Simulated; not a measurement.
def2 core potentials replace the inner electrons of In.

## As11In11H28 rod of 4 cages (charge 0, multiplicity 1)

Calculation: PBE-D3(BJ)/def2-SVP.

HOMO: -5.20 eV
dipole moment: 20.00 D
LUMO: -3.03 eV
HOMO–LUMO gap: 2.17 eV
vertical ionisation energy (Delta-SCF): 6.71 eV
vertical electron affinity (Delta-SCF): 1.65 eV
total energy: -26696.6877 Ha

Bonds (Å): In1–As2 2.660, In1–As3 2.621, In1–As4 2.807, In1–H23 1.744, As2–In5 2.783, As2–In7 2.634, As2–H24 1.532, As3–In6 2.767, As3–In8 2.621, As3–In9 2.672, As4–In10 2.620, As4–In11 2.656, As4–H25 1.534, In5–As12 2.690, In5–H26 1.743, In5–H27 1.745, In6–As12 2.705, In6–H28 1.745, In6–H29 1.745, In7–As13 2.634, In7–As14 2.817, In7–H30 1.740, In8–As13 2.660, In8–As15 2.807, In8–H31 1.744, In9–As16 2.830, In9–H32 1.741, In9–H33 1.741, In10–As14 2.652, In10–As15 2.620, In10–As19 2.736, In11–As16 2.638, In11–As20 2.801, In11–H34 1.739, As12–In17 2.690, As12–H35 1.534, As13–In17 2.783, As13–H36 1.532, As14–H37 1.531, As14–H38 1.531, As15–In18 2.656, As15–H39 1.534, As16–In18 2.638, As16–H40 1.534, In17–H41 1.743, In17–H42 1.745, In18–As22 2.801, In18–H43 1.739, As19–In21 2.702, As19–H44 1.528, As19–H45 1.528, As20–In21 2.679, As20–H46 1.530, As20–H47 1.530, In21–As22 2.679, In21–H48 1.733, As22–H49 1.530, As22–H50 1.530. Angles (°): As2–In1–As3 109.3, As2–In1–As4 108.3, As2–In1–H23 114.5, As3–In1–As4 101.7, As3–In1–H23 120.3, As4–In1–H23 100.8, In1–As2–In5 110.6, In1–As2–In7 118.7, In1–As2–H24 105.1, In5–As2–In7 108.0, In5–As2–H24 110.1, In7–As2–H24 103.9, In1–As3–In6 104.4, In1–As3–In8 116.2, In1–As3–In9 113.1, In6–As3–In8 104.4, In6–As3–In9 103.9, In8–As3–In9 113.1, In1–As4–In10 110.9, In1–As4–In11 112.6, In1–As4–H25 114.8, In10–As4–In11 110.0, In10–As4–H25 102.9, In11–As4–H25 105.0, As2–In5–As12 92.5, As2–In5–H26 103.8, As2–In5–H27 103.7, As12–In5–H26 111.2, As12–In5–H27 111.6, H26–In5–H27 127.3, As3–In6–As12 100.5, As3–In6–H28 103.9, As3–In6–H29 103.9, As12–In6–H28 109.1, As12–In6–H29 109.1, H28–In6–H29 127.0, As2–In7–As13 104.0, As2–In7–As14 102.6, As2–In7–H30 121.3, As13–In7–As14 102.6, As13–In7–H30 121.3, As14–In7–H30 101.7, As3–In8–As13 109.3, As3–In8–As15 101.7, As3–In8–H31 120.3, As13–In8–As15 108.3, As13–In8–H31 114.5, As15–In8–H31 100.8, As3–In9–As16 100.4, As3–In9–H32 110.6, As3–In9–H33 110.6, As16–In9–H32 100.1, As16–In9–H33 100.1, H32–In9–H33 129.3, As4–In10–As14 108.4, As4–In10–As15 109.3, As4–In10–As19 110.8, As14–In10–As15 108.4, As14–In10–As19 109.0, As15–In10–As19 110.8, As4–In11–As16 102.2, As4–In11–As20 104.8, As4–In11–H34 118.9, As16–In11–As20 107.5, As16–In11–H34 120.6, As20–In11–H34 101.4, In5–As12–In6 117.7, In5–As12–In17 116.8, In5–As12–H35 99.3, In6–As12–In17 117.7, In6–As12–H35 99.6, In17–As12–H35 99.3, In7–As13–In8 118.7, In7–As13–In17 108.0, In7–As13–H36 103.9, In8–As13–In17 110.6, In8–As13–H36 105.1, In17–As13–H36 110.1, In7–As14–In10 117.5, In7–As14–H37 115.8, In7–As14–H38 115.8, In10–As14–H37 104.4, In10–As14–H38 104.4, H37–As14–H38 96.1, In8–As15–In10 110.9, In8–As15–In18 112.6, In8–As15–H39 114.8, In10–As15–In18 110.0, In10–As15–H39 102.9, In18–As15–H39 105.0, In9–As16–In11 111.7, In9–As16–In18 111.7, In9–As16–H40 110.9, In11–As16–In18 116.9, In11–As16–H40 102.4, In18–As16–H40 102.4, As12–In17–As13 92.5, As12–In17–H41 111.2, As12–In17–H42 111.6, As13–In17–H41 103.8, As13–In17–H42 103.7, H41–In17–H42 127.3, As15–In18–As16 102.2, As15–In18–As22 104.8, As15–In18–H43 118.9, As16–In18–As22 107.5, As16–In18–H43 120.6, As22–In18–H43 101.4, In10–As19–In21 121.0, In10–As19–H44 110.0, In10–As19–H45 110.0, In21–As19–H44 108.2, In21–As19–H45 108.2, H44–As19–H45 96.6, In11–As20–In21 128.0, In11–As20–H46 111.0, In11–As20–H47 109.3, In21–As20–H46 105.0, In21–As20–H47 103.2, H46–As20–H47 95.5, As19–In21–As20 95.8, As19–In21–As22 95.8, As19–In21–H48 118.2, As20–In21–As22 95.9, As20–In21–H48 122.4, As22–In21–H48 122.4, In18–As22–In21 128.0, In18–As22–H49 111.0, In18–As22–H50 109.3, In21–As22–H49 105.0, In21–As22–H50 103.2, H49–As22–H50 95.5.
